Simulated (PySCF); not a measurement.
## Electron correlation in At⁺ (astatine, charge +1)

[Xe] 4f14 5d10 6s2 6p4, high-spin 3P determinant. Calculation: PySCF 2.14, in def2-SVP with the def2 core potential (60 electrons) (4s4p2d, 26 functions); scalar relativity through the core potential. Frozen: 5s2 5p6 5d10; 6 electrons correlated.

MP2 pair energies summed by pair of shells (mhartree):

```
 pair  energy  share (%)
6p-6p  -24.41       50.6
6s-6p  -20.57       42.7
6s-6s   -3.24        6.7
```

Total MP2 correlation energy: -48.23 mhartree.

Same-spin part -12.58 and opposite-spin part -35.65 mhartree; SCS-MP2 scales them by 1/3 and 6/5 to -46.98 mhartree.

```tsv
level	correlation energy (mhartree)
CCSD	-58.70
(T)	-0.49
CCSD(T)	-59.19
```

Diagnostics: T1 = 0.0067, D1 = 0.0151, largest double amplitude 0.053.

Spin-orbit coupling is strong in this species (close to jj coupling), so the high-spin LS determinant is a model state, not a physical level.

Cost of the coupled-cluster step: 0.13 s of wall time on 1 thread of Neoverse-V1 (shared host), for 6 correlated electrons.

Spin-orbit coupling is strong in this species, so the high-spin LS determinant is a model state.
